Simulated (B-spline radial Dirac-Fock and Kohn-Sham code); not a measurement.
**Elastic scattering of 25.5 keV electrons by neutral rutherfordium**

These are calculated numbers from a radial B-spline solver; the model is relativistic (Dirac) partial waves in the static field of the Dirac-Fock atom with Furness-McCarthy exchange, without polarisation or absorption potentials.

| θ (°) | dσ/dΩ (a₀²/sr) | Sherman function |
| --- | --- | --- |
| 0 | 628 | 0.000 |
| 0.5 | 518 | 0.000 |
| 1 | 327 | 0.000 |
| 2 | 119 | 0.000 |
| 4 | 25.4 | 0.000 |
| 8 | 3.31 | 0.001 |
| 12 | 0.996 | 0.004 |
| 16 | 0.412 | 0.006 |
| 24 | 0.121 | -0.003 |
| 32 | 0.0533 | -0.031 |
| 45 | 0.0196 | -0.034 |
| 60 | 0.00792 | 0.126 |
| 75 | 0.00379 | 0.302 |
| 90 | 0.00227 | 0.135 |
| 105 | 0.00195 | -0.328 |
| 120 | 0.00227 | -0.539 |
| 135 | 0.00285 | -0.470 |
| 150 | 0.00344 | -0.316 |
| 165 | 0.00386 | -0.155 |
| 180 | 0.00401 | 0.000 |

The total elastic cross section is 2.37 a₀², the first transport cross section 0.0608 a₀² and the second, weighted with (3/2) sin²θ, 0.105 a₀². The mean deflection is ⟨1 − cos θ⟩ = 0.0256, and 0.68 % of the collisions scatter beyond 90°.

On this grid of angles the cross section has a minimum near 105°.
